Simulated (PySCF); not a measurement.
Geometry (Å), atoms numbered from 1 in this order:
```xyz
16

Hf    0.5064    0.0323   -1.4126
C    -0.8631   -0.0418    0.6981
N    -2.2149   -0.0961    0.4925
C     0.0276   -1.1514    0.7050
C     1.3580   -0.6534    0.8078
C     1.2989    0.7522    0.8165
C    -0.0687    1.1384    0.7187
H    -2.7656    0.7335    0.6566
H    -2.6890   -0.9793    0.6107
H    -0.2633   -2.1995    0.6627
H     2.2632   -1.2583    0.8385
H     2.1504    1.4303    0.8562
H    -0.4475    2.1586    0.6888
Cl    2.7199    0.0354   -2.2308
Cl   -0.5281    1.9086   -2.4156
Cl   -0.5186   -1.8433   -2.4268
```

- NMR shieldings at B3LYP/pcSseg-1 (def2-TZVP on Hf)/GIAO
- coordinates at the PBE0-D3(BJ)/def2-SVP level
- run in PySCF 2.14.0 with density-fitted response routines
- scalar relativity only through the core potential, a single conformation, no solvent model, rapidly exchanging positions averaged

Shifts are taken against calculated references (same method and geometry level): 13C (σ = 179.24 ppm) and 1H (σ = 31.38 ppm) against TMS; 15N (σ = 263.54 ppm) against NH3; 35Cl (σ = 930.46 ppm) vs HCl.

| atoms | nucleus | count | δ (ppm) |
| --- | --- | --- | --- |
| C5/C6 | 13C | 2 | 115.4 |
| H11/H12 | 1H | 2 | 6.03 |
| N3 | 15N | 1 | 72.0 |
| H8/H9 | 1H | 2 | 3.46 |
| Cl14/Cl15/Cl16 | 35Cl | 3 | ? |
| C2 | 13C | 1 | 144.1 |
| C4/C7 | 13C | 2 | ? |
| H10/H13 | 1H | 2 | 5.59 |

Question: Fill in the missing shifts.

Answer: 
- C4/C7: 100.5 ppm, carbon bonded to 2 C, Hf, H
- Cl14/Cl15/Cl16: 355 ppm, chlorine bonded to Hf

Hf is described by an effective core potential, so it has no shielding of its own here; spin–orbit effects on the atoms bonded to it, which can be large, are absent, and the values of these neighbours are rough. Exchangeable OH/NH protons stand at their gas-phase positions; hydrogen bonding in a real sample shifts them, mostly to higher δ. Shifts are as computed, not scaled to solution data. Of 1309 compounds with measured shifts, 239 miss one by over three times the rms of a fit or turn the order of signals round; such compounds aren't used in these exercises. The averaged Cl atoms aren't alike in the static structure (σ from 513 to 608 ppm); the average presumes fast exchange among these sites. Experimental scales use liquid or dissolved standards, which lie at an offset from isolated NH3 (liquid NH3: subtract about 20 ppm).

Time and hardware: the B3LYP/pcSseg-1 Hf:def2-TZVP NMR shielding run behind this (16 atoms in its input) took 65 s (wall time) on one thread of Arm Neoverse V1, with a peak memory of 1.5 GiB. The host was shared, so the time is rough.
